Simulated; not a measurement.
Effect of the nuclear size on neutral californium, [Rn] 5f10 7s2. All-electron calculation, Dirac Kohn-Sham, LDA (Slater exchange, Perdew-Wang correlation), spin-unpolarised, spherical densities, finite nucleus; open shells are shared between the two j in proportion to 2j + 1; Fermi nuclear charge, rms radius 5.84 fm. Program: a radial shooting solver on a logarithmic mesh with Libxc functionals. The rms radius is varied about that value; shifts are against it.

rms radius (fm)  total energy shift (eV)  density at nucleus (e/bohr^3)  1s1/2 shift (meV)  2s1/2 shift (meV)  6s1/2 shift (meV)  6p1/2 shift (meV)  7s1/2 shift (meV)  5f7/2 shift (meV)  7p1/2 (empty) shift (meV)
5.0605                              -164                      1.125e+07             -62100             -11200              -36.9              0.127              -1.72               5.22                       1.10
5.4345                             -86.5                      1.073e+07             -32800              -5910              -19.5              0.064             -0.907               2.76                      0.581
5.8435                                 0                      1.023e+07              0.000              0.000              0.000              0.000              0.000              0.000                      0.000
6.0539                              45.3                      9.995e+06              17200               3100               10.2             -0.031              0.475              -1.45                     -0.304
6.5973                               165                      9.444e+06              62600              11300               37.1             -0.106               1.73              -5.26                      -1.11

Slopes of the eigenvalues against <r^2> in GHz/fm^2, as finite differences over the two radii next to the reference (eigenvalue slopes, not the field-shift constants of lines): 1s1/2 1700000, 2s1/2 306000, 6s1/2 1010, 6p1/2 -3.26, 7s1/2 46.9, 5f7/2 -143, 7p1/2 (empty) -30.1.

Time and hardware: 5 timed runs behind this took 0.29 s of wall time each, on one thread (processor not recorded).
